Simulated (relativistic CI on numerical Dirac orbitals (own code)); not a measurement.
Radial Dirac CI calculation of Fl⁴¹⁺.

Command:

```sh
python run_levels.py task.json out
```

Input:

```
atom Fl  Z=114  charge=41  electrons=73
nucleus A=290  rms_radius_fm=6.1036
hamiltonian dirac-coulomb  breit=on  qed=on  c_scale=1
orbitals kli  potential=per-configuration
slater_scale 1
correlation none
mixing on
grid step=0.0125 r_max=3.36
scf mixing=0.4 start=green max_iterations=150 tolerance=2e-08 node_fill=0
configurations
  [Xe] 4f14 5d5
end
```

Output:

```
SCF 1: [Xe] 4f14 5d5
 iter      energy (Ha)   residual   last orbital (Ha)
    1    -48116.387056   1.04e+01    -99.73889
    2    -48682.674335   5.36e+00    -76.49716
    3    -48871.229589   5.18e-01    -56.87073
    4    -48873.249829   3.60e-01    -57.41209
    5    -48874.107529   1.58e-02    -56.18411
    6    -48874.112389   3.93e-03    -56.14981
    7    -48874.112154   4.82e-04    -56.14754
    8    -48874.112078   2.11e-05    -56.14874
    9    -48874.112078   1.62e-05    -56.14873
   10    -48874.112080   1.03e-07    -56.14869
   11    -48874.112080   3.94e-08    -56.14869
   12    -48874.112080   6.19e-11    -56.14869
orbital energies (Ha): 4d5/2 -109.4724  4f5/2 -91.3435  4f7/2 -89.8279  5s -78.7729  5p1/2 -74.5982  5p3/2 -64.1850  5d3/2 -57.8204  5d5/2 -56.1487
configuration averages (Ha): Dirac-Coulomb, Breit, QED
  5d5                         -48874.112080   85.257079   60.741163
levels: no., configuration, term, J, E (cm-1), weight
   1 5d5                    2D   5/2              0.0  0.27
   2 5d5                    6S   5/2         313308.0  0.30
   3 5d5                    4G   7/2         347304.2  0.29
   4 5d5                    4D   3/2         351768.8  0.37
   5 5d5                    2H   11/2        354776.2  0.47
   6 5d5                    2G   9/2         369147.1  0.36
   7 5d5                    2D   5/2         380092.8  0.40
   8 5d5                    2F   7/2         391658.1  0.40
   9 5d5                    2S   1/2         392642.4  0.36
  10 5d5                    2D   3/2         444423.3  0.66
  11 5d5                    6S   5/2         656243.3  0.39
  12 5d5                    4D   7/2         684120.2  0.52
  13 5d5                    4G   11/2        688469.6  0.51
  14 5d5                    4G   9/2         692917.4  0.65
lowest total energy -48731.424985 Ha
end: converged
```

Against the reference input this run has: end of the grid at 3.36 bohr, node fill of the KLI weights 0. The reference run ends at -48731.461189 Ha with Breit and QED terms.
